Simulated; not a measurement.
Values are calculated unless marked as measured or tabulated.
Q: These are the eigenvalues of the occupied orbitals of an atom or ion with whole-number occupations (hartree). Level of theory: scalar-relativistic Kohn-Sham, B86b exchange with PBE correlation, spin-polarised, spherical densities, point nucleus (a radial shooting solver on a logarithmic mesh with Libxc functionals).

orbital  eigenvalue
1s down   -5124.105
1s up     -5124.105
2s up     -987.4349
2s down   -987.4341
2p up     -795.6270
2p down   -795.6262
3s up     -256.3321
3s down   -256.3049
3p up     -204.0528
3p down   -204.0237
3d up     -164.1719
3d down   -164.1489
4s up     -69.31256
4s down   -69.29546
4p up     -52.31134
4p down   -52.29752
4d up     -37.12189
4d down   -37.10631
4f up     -21.66966
4f down   -21.64399
5s up     -17.24424
5s down   -17.16236
5p up     -11.82467
5p down   -11.71957
5d up      -6.64655
5d down    -6.52504
6s up      -3.82205
6s down    -3.71973
6p up      -2.47717
6p down    -2.40507
5f up      -1.89826
5f down    -1.78042

Which element is it, and in what charge state? The configuration may be excited. Open shells, if any, are filled with parallel spins first.

A: Z = 99, einsteinium, charge +4: Es4+ in [Rn] 5f9. The list shows which subshells hold electrons but not how many an open one holds; the 1s level, -5124.1 hartree, gives Z - s = 101.2 by -(Z - s)^2/2, which with screening and relativity narrows Z to a few neighbours, and the depths of the outer levels then fix element, charge and occupations together.

The calculation behind this took 0.48 s of wall time on one thread of Arm Neoverse N1. The host was shared with other jobs, which can slow a run.
